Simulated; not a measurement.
Kinetic energies: the exact non-interacting value of the Kohn-Sham orbitals and orbital-free approximations, as 100 (|E| - |E exact|)/|E exact|, negative where the magnitude is too small. Species: Re2+ [Xe] 4f14 5d5; Zr4+ [Kr]. Calculated with a radial shooting solver on a logarithmic mesh with Libxc functionals: non-relativistic Kohn-Sham, r2SCAN, spin-polarised, spherical densities, point nucleus; meta-GGA in the generalised Kohn-Sham scheme. Every spin shell is full or empty, so the densities are truly spherical. Functionals are evaluated on that one density, not self-consistently.

functional	Re2+	Zr4+
exact (hartree)	15784.0	3536.42
Thomas-Fermi	-4.74	-5.65
von Weizsacker	-63.78	-55.16
TF + vW	+31.48	+39.19
TF + vW/9	-0.72	-0.67
TF + vW/5	+2.50	+3.32
LC94	-0.01	+0.09
revAPBEK	+0.17	+0.36
Thakkar	-0.78	-0.47
Pearson	-0.88	-0.98
LKT	+16.31	+21.00
PG1	+12.72	+16.57
DePristo-Kress	-0.22	-0.04
Ernzerhof	-0.50	-0.35

Of two timed runs behind this, the shorter took 0.25 s of wall time and the longer 0.39 s, on one thread (processor not recorded).
